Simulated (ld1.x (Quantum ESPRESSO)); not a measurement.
LDA (PZ) PAW dataset for carbon (C), scalar-relativistic all-electron reference.

The input file (ld1.x (Quantum ESPRESSO) 7.5):

```
&input
   title='C', zed=6., rel=1, dft='PZ', iswitch=3,
   config='[He] 2s2 2p2',
   nld=2, rlderiv=3.20, eminld=-3.0, emaxld=5.0, deld=0.02
 /
 &inputp
   pseudotype=3, lpaw=.true., tm=.true., lloc=-2, rcloc=2.50,
   nlcc=.true., new_core_ps=.true.,
   which_augfun='BESSEL', rmatch_augfun=1.05,
   file_pseudopw='C.UPF', file_wfcaegen='ae.wfc', file_wfcncgen='nc.wfc', file_beta='beta', file_chi='chi', file_wfcusgen='us.wfc'
 /
4
2S  1  0   2.00   0.00  1.15  1.25  0.0
2S  1  0   0.00   2.90  1.15  1.25  0.0
2P  2  1   2.00   0.00  2.50  2.95  0.0
2P  2  1   0.00   2.45  2.50  2.95  0.0
 &test
   configts(1)='2s2 2p2'
 /
```

Command:

```bash
ld1.x < C.in > C.out
```

Resulting log (shortened: banner, matrices, multipoles, cross overlaps and the repeated all-electron block are left out):

```
Program LD1 v.7.5
     --------------------------- All-electron run ----------------------------

     C
     scalar relativistic calculation

     atomic number is  6.00
     dft =PZ   lsd =0 sic =0 latt =0  beta=0.20 tr2=1.0E-14
     Exchange-correlation= PZ
                           (   1   1   0   0   0   0   0)
     mesh =1073 r(mesh) = 100.30751 a.u. xmin = -7.00 dx = 0.01250
     1 Ry =  13.60569312 eV, c = 137.03599908

     n l     nl                  e(Ry)          e(Ha)          e(eV)
     1 0     1S 1( 2.00)       -19.9045        -9.9522      -270.8145
     2 0     2S 1( 2.00)        -1.0028        -0.5014       -13.6439
     2 1     2P 1( 2.00)        -0.3984        -0.1992        -5.4201

     final scf error:  4.8E-15 reached in  19 iterations

     Etot =     -74.880852 Ry,     -37.440426 Ha,   -1018.805888 eV

     Ekin =      74.467893 Ry,      37.233946 Ha,    1013.187298 eV
     Encl =    -175.155012 Ry,     -87.577506 Ha,   -2383.105341 eV
     Eh   =      35.264635 Ry,      17.632317 Ha,     479.799801 eV
     Exc  =      -9.458368 Ry,      -4.729184 Ha,    -128.687646 eV

     normalization and overlap integrals

     s(1S/1S) =  1.000000  <r> =   0.2727  <r2> =    0.1008  r(max) =   0.1752
     s(2S/2S) =  1.000000  <r> =   1.5829  <r2> =    3.0397  r(max) =   1.2162
     s(2P/2P) =  1.000000  <r> =   1.7944  <r2> =    4.2270  r(max) =   1.1862

     ------------------------ End of All-electron run ------------------------

     --------------------- Generating PAW atomic setup --------------------

      Generating local potential from pseudized AE potential:
      Matching radius rcloc =   2.5000
      Enforcing V''(0)=0 (lloc=-2)

      Local pseudo, rcloc= 2.480 Estimated cut-off energy=     5.04 Ry

      Computing core charge for nlcc:

       r > 0.52 : true rho core
      Core charge pseudized with two Bessel functions
      Integrated core pseudo-charge :   1.17
      Wfc-us  2S rcutus= 1.263  Estimated cut-off energy=    28.09 Ry
      Wfc-us  2S rcutus= 1.263  Estimated cut-off energy=    38.44 Ry
      Wfc-us  2P rcutus= 2.954  Estimated cut-off energy=     9.29 Ry
      Wfc-us  2P rcutus= 2.954  Estimated cut-off energy=    10.96 Ry

     Required augmentation: BESSEL   radius:    1.050000
     Suggested rho cutoff for augmentation:  48.50 Ry

     Estimated PAW energy =  -17.076249 Ryd

     ------------------- End of pseudopotential generation -------------------

     Computing logarithmic derivative in   3.20435
     Computing logarithmic derivative in   3.20435
     Computing the partial wave expansion
     R is outside the sphere for l=    0 j= 0.00
     R is outside the sphere for l=    0 j= 0.00
     R is outside the sphere for l=    1 j= 0.00
     R is outside the sphere for l=    1 j= 0.00

     ---------------------- Testing the pseudopotential ----------------------

     C
     scalar relativistic calculation

     atomic number is  6.00   valence charge is  4.00
     dft = SLA  PZ   NOGX NOGC   lsd =0 sic =0 latt =0  beta=0.20 tr2=1.0E-14
     mesh =1073 r(mesh) = 100.30751 xmin = -7.00 dx = 0.01250

     n l     nl             e AE (Ry)        e PS (Ry)    De AE-PS (Ry)
     1 0     2S   1( 2.00)       -1.00281       -1.00281        0.00000
     2 1     2P   1( 2.00)       -0.39837       -0.39837       -0.00000

     eps = 2.7E-16  iter =  6

     Etot =     -74.880852 Ry,     -37.440426 Ha,   -1018.805888 eV
     Etotps =   -17.076248 Ry,      -8.538124 Ha,    -232.334191 eV

     Ekin =      11.528336 Ry,       5.764168 Ha,     156.851006 eV
     Encl =     -27.891090 Ry,     -13.945545 Ha,    -379.477611 eV
     Ehrt =       8.744873 Ry,       4.372436 Ha,     118.980056 eV
     Ecxc =      -9.458367 Ry,      -4.729184 Ha,    -128.687643 eV
     (Ecc =      -2.361564 Ry,      -1.180782 Ha,     -32.130720 eV)

     ---------------------- End of pseudopotential test ----------------------
```

The ghost test of this file was not conclusive. Its overlap operator is not positive definite in a basis up to 400 Ry (lowest eigenvalue s -1.06), so the file is unfit for use: the generalised eigenproblem breaks down once the basis is large enough, and its test numbers describe a broken file.

Generation and configuration tests took about 0.78 s on one core of a shared server CPU.

Transferability test of the new file with ld1.x, input:

```
&input
   title='C', zed=6., rel=1, dft='PZ', iswitch=2,
   config='[He] 2s2 2p2'
 /
 &test
   file_pseudo='C.UPF', nconf=10,
   configts(1)='2s2 2p2',
   configts(2)='2s2 2p1',
   configts(3)='2s2 2p0',
   configts(4)='2s1 2p0',
   configts(5)='2s2 2p2.3',
   configts(6)='2s0 2p4',
   configts(7)='2s2 2p1.5',
   configts(8)='2s1 2p2',
   configts(9)='2s2 2p2', lsdts(9)=1,
   configts(10)='2s2 2p1', lsdts(10)=1
 /
```

```bash
ld1.x < C.test.in > C.test.out
```

Pseudopotential blocks of its output, shortened (energy terms left out):

```
     ---------------------- Testing the pseudopotential ----------------------

     n l     nl             e AE (Ry)        e PS (Ry)    De AE-PS (Ry)
     1 0     2S   1( 2.00)       -1.00281       -1.00281        0.00000
     2 1     2P   1( 2.00)       -0.39837       -0.39837       -0.00000

     eps = 2.6E-16  iter =  6

     Etot =     -74.880852 Ry,     -37.440426 Ha,   -1018.805888 eV
     Etotps =   -17.076248 Ry,      -8.538124 Ha,    -232.334191 eV

     ---------------------- End of pseudopotential test ----------------------
```

The test run then stopped with an error in new_paw_hamiltonian: “negative rho”.
